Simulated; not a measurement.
H3OSi, SMILES `[O+][SiH3]` (charge 1, multiplicity 3).

Cartesian coordinates (Å):
SMILES: [O+][SiH3]
```xyz
5

O      1.5123    -0.1743     0.0820
Si    -0.1719     0.0205    -0.0094
H     -0.2630     1.4358    -0.5020
H     -0.5213    -1.0596    -0.9925
H     -0.5561    -0.2223     1.4218
```
Charge +1, spin multiplicity 3.

Problem. Give the CASSCF energy and the corrected energy for the program with frozen-core fic-MRCISD+Q@CASSCF(2e,2o)/cc-pVTZ // B3LYP-D3(BJ)/def2-TZVP.

Solution. 
| Item | Result |
|---|---|
| CASSCF energy | -365.1798 Ha |
| corrected energy | -365.5017 Ha |
| weight of the reference | 0.901 |
